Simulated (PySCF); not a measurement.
**Heteronuclear NMR**

Geometry:
| atom | x (Å) | y (Å) | z (Å) |
| --- | --- | --- | --- |
| O1 | -1.946 | -0.087 | -1.934 |
| C2 | -2.373 | -0.224 | -0.815 |
| C3 | -1.617 | -0.772 | 0.318 |
| F4 | -2.434 | -1.215 | 1.323 |
| F5 | -0.810 | -1.830 | 0.001 |
| Si6 | -0.439 | 0.657 | 1.027 |
| C7 | 0.703 | 1.108 | -0.450 |
| Si8 | 2.257 | -0.008 | -0.137 |
| Si9 | 1.350 | -0.530 | 1.987 |
| H10 | -3.351 | 0.189 | -0.499 |
| H11 | -1.429 | 1.679 | 1.407 |
| H12 | 0.239 | 0.929 | -1.419 |
| H13 | 0.966 | 2.165 | -0.441 |
| H14 | 2.380 | -1.076 | -1.128 |
| H15 | 3.500 | 0.773 | -0.197 |
| H16 | 1.096 | -1.903 | 2.432 |
| H17 | 1.901 | 0.158 | 3.166 |

Method: geometry from GFN2-xTB, shieldings: GIAO PBE0/pcSseg-1, in PySCF (no solvent, one conformer, non-relativistic Hamiltonian).

(1) Where does ¹⁹F resonate?

(2) Where does ²⁹Si resonate?

(3) Predict the ¹⁷O NMR data.

## Answers

(1) 
| atoms | environment | σ (ppm) | δ (ppm) |
| --- | --- | --- | --- |
| F5 | fluorine of a CF2 group | 306.6 | -116.0 |
| F4 | fluorine of a CF2 group | 326.6 | -134.1 |

Shieldings were converted by a linear fit to measured shifts: ¹⁹F (scatter 6.0 ppm rms, 7.0 ppm with the 5 outliers that the fit left out vs CFCl3, solution or neat liquid, with a term for F on sp3 carbon). Occasional misses reach two or three times the rms, and more in compound classes unlike the fitted ones.

On a 400 MHz spectrometer ¹⁹F resonates near 376.4 MHz, so 1 ppm is 376.4 Hz.

(2) 
| atoms | environment | σ (ppm) | δ (ppm) |
| --- | --- | --- | --- |
| Si6 | silicon bonded to 2 C, Si, H, in a 4-membered ring | 366.7 | -21.4 |
| Si8 | silicon bonded to C, Si, 2 H, in a 4-membered ring | 405.7 | -53.5 |
| Si9 | silicon bonded to 2 Si, 2 H, in a 4-membered ring | 417.6 | -63.3 |

Shieldings were converted by a linear fit to measured shifts: ²⁹Si (scatter 8.9 ppm rms, 25.8 ppm with the 6 outliers that the fit left out vs TMS, solution or neat liquid). A few per cent of atoms miss by over 2 rms, more outside the fitted compound classes.

On a 500 MHz spectrometer ²⁹Si resonates near 99.3 MHz, so 1 ppm is 99.3 Hz.

(3) 
```tsv
atoms	environment	σ (ppm)	δ (ppm)
O1	aldehyde oxygen	-363.6	597.9
```

Shieldings were converted by a linear fit to measured shifts: ¹⁷O: δ = 266.70 − 0.911σ (rms 10.7 ppm, 155 shifts, 12.2 ppm with the 3 outliers that the fit left out vs liquid water, solution or neat liquid). A few per cent of atoms miss by over 2 rms, more outside the fitted compound classes.

On a 500 MHz spectrometer ¹⁷O resonates near 67.8 MHz, so 1 ppm is 67.8 Hz.

Run time: the PBE0/pcSseg-1 NMR shielding run behind this (17 atoms in its input) took 71 s of wall time on one thread of Arm Neoverse N1, with a peak memory of 0.96 GiB. The host was shared with other jobs.
